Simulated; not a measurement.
`C=CSC[SiH3]` + `[OH][Al]([SH])[SH]` → `[SiH3][O][Al]([SH])[SH]` + `C=CSC`  (ligand exchange at the Si–C bond)

Isolated molecules relaxed with PBE0-D4/def2-TZVP; ΔE leaves out vibrations. CBS: MP2 limit from def2 TZ/QZ plus the TZ coupled-cluster correction, frozen cores. DFT in def2-TZVPP. Each species was taken in one conformer, which may not be the lowest.

```json
{"species": "`C=CSC[SiH3]`", "PBE0-D4 energy (Eh)": "-806.44835"}
{"species": "`[OH][Al]([SH])[SH]`", "PBE0-D4 energy (Eh)": "-1115.59838"}
{"species": "`[SiH3][O][Al]([SH])[SH]`", "PBE0-D4 energy (Eh)": "-1406.21852"}
{"species": "`C=CSC`", "PBE0-D4 energy (Eh)": "-515.86957"}
```

Problem. Work out ΔE.

Solution. ΔE = (-1406.21852) + (-515.86957) − (-806.44835) − (-1115.59838) = -0.04136 Eh = -26.0 kcal/mol. CCSD(T)/CBS gives -27.6 kcal/mol.

Largest T1 diagnostic among the species: 0.012.

The D4 term adds +1.3 kcal/mol with B3LYP and +0.7 kcal/mol with PBE0; it sums over pairs of atoms, weighted by their polarisabilities, and B3LYP, whose exchange is more repulsive, gets the larger term. From PBE to PBE0 (25 % exact exchange), in def2-TZVPP and without D4, ΔE moves by −1.6 kcal/mol. In def2-TZVPP, CCSD(T) changes the Hartree–Fock value by +7.1 kcal/mol (the triples alone add +1.1 kcal/mol) and MP2 changes it by +7.2 kcal/mol.

B3LYP here is the variant with VWN-RPA as its local correlation; programs differ in this.

Wall times of runs on species here (7 to 13 atoms): PBE0-D4/def2-TZVPP single point (4 runs), 2.5 to 4.3 s each; PBE0-D4/def2-TZVP relaxation (4 runs), 27 to 97 s each; CCSD(T)/def2-TZVPP single point (4 runs), 50 s to 2.6 min each; PBE0-D4/def2-TZVP vibrational analysis (3 runs), 75 s to 3 min each. They ran on 2 to 4 threads of Intel Xeon 6975P-C (where recorded). Some hosts were shared, and the program was a development build.
